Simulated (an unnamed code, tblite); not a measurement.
Forces on cis-Ru(CN)2(CO)4 (RuC6N2O4) at its PBE-D4/def2-SVP geometry. Total charge 0; singlet.

In the def2 sets Ru takes a core potential; there is no spin–orbit coupling. The xTB rows come from tblite. Single mean-field runs in def2-TZVP are fitted with def2-universal-jkfit.

GFN2-xTB (tblite), largest force 3.78 eV/Å:

```xyz
13
positions Å, forces eV/Å
Ru    0.136    0.087   -0.023    0.700    0.449   -0.120
C    -0.666   -1.017    1.515   -1.273   -1.821    2.604
N    -1.097   -1.641    2.413    1.381    2.004   -2.894
C     0.796    1.110   -1.561    0.182    0.415   -0.740
O     1.160    1.703   -2.475   -0.567   -0.934    1.451
C    -1.525   -0.385   -1.139   -2.736   -0.745   -1.917
N    -2.462   -0.637   -1.803    3.010    0.806    2.141
C     1.669    0.468    1.138    0.617    0.096    0.602
O     2.556    0.676    1.838   -1.397   -0.323   -1.114
C     0.849   -1.627   -0.662    0.021   -0.353   -0.091
O     1.196   -2.657   -1.020   -0.440    1.193    0.426
C    -0.959    1.556    0.681   -0.285    0.184    0.136
O    -1.654    2.364    1.098    0.788   -0.970   -0.486
```

PBE0-D4/def2-TZVP (unnamed code), largest force 2.60 eV/Å:

```
Ru -0.241 -0.153 0.041
C -0.788 -1.165 1.702
N 0.926 1.320 -1.884
C 0.753 1.243 -1.935
O -0.817 -1.332 2.059
C -1.749 -0.458 -1.268
N 1.984 0.542 1.386
C 1.861 0.429 1.487
O -1.994 -0.467 -1.578
C 0.770 -2.234 -0.781
O -0.787 2.341 0.812
C -1.501 1.766 0.906
O 1.583 -1.832 -0.948
```

CAM-B3LYP-D4/def2-TZVP (unnamed code), largest force 3.31 eV/Å:

```
Ru -0.349 -0.222 0.060
C -1.121 -1.649 2.401
N 1.180 1.684 -2.404
C 1.020 1.664 -2.574
O -0.964 -1.571 2.428
C -2.476 -0.653 -1.785
N 2.530 0.691 1.769
C 2.492 0.582 1.972
O -2.352 -0.551 -1.860
C 1.068 -2.955 -1.049
O -0.927 2.753 0.955
C -1.962 2.383 1.202
O 1.861 -2.156 -1.115
```

Wall-clock times with 13 atoms in the input: PBE0-D4/def2-TZVP single point in the unnamed code, 3.6 s on one NVIDIA H100 GPU, with 2 threads; CAM-B3LYP-D4/def2-TZVP single point in the unnamed code, 4.3 s on one NVIDIA H100 GPU, with 2 threads. They ran on 2 threads of AMD EPYC 7R13, plus one NVIDIA H100 GPU. Each time covers all that its run computed. The hosts and some GPUs were shared, and the unnamed code was a development build.
